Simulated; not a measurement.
Cr3+, 21 electrons, occupied as [Ne] 3p6 3d3 4f2 (not the ground configuration).

Calculated with a radial shooting solver on a logarithmic mesh with Libxc functionals: non-relativistic Kohn-Sham, SOGGA, spin-polarised, spherical densities, point nucleus; open shells are filled with parallel spins first.

Energy parts (eV):
| part | energy |
|---|---|
| total | -28100.236 |
| kinetic | 28079.957 |
| electron-nucleus | -65492.006 |
| Hartree | 10527.590 |
| exchange-correlation | -1215.777 |

Orbitals (lengths in bohr, moments of r in powers of bohr; <r^-3> diverges for s and p1/2):
orbital,occ.,eigenvalue (eV),<r^-3>,<r^4>,<r>
1s up,1,-5904.783,-,0.00007823,0.06423
1s down,1,-5904.802,-,0.00007822,0.06423
2s up,1,-732.2387,-,0.01873,0.2962
2s down,1,-730.3470,-,0.01855,0.2956
2p up,3,-633.8558,350.9,0.01429,0.2610
2p down,3,-632.4275,352.3,0.01412,0.2603
3p up,3,-111.1972,48.73,1.412,0.8936
3p down,3,-106.7047,47.96,1.452,0.8984
3d up,3,-65.6417,5.127,2.270,0.9457
3d down,0,-61.1744,5.040,2.437,0.9590
4f up,2,-13.8554,0.05784,333.9,3.613

The highest occupied level is 4f up at -13.855 eV. The configuration is held as typed, so some empty levels lie below it. The electron density at the nucleus is 9201 e/bohr^3. Virial ratio -V/T = 2.00072.

The calculation behind this took 0.16 s of wall time on one thread (processor not recorded).
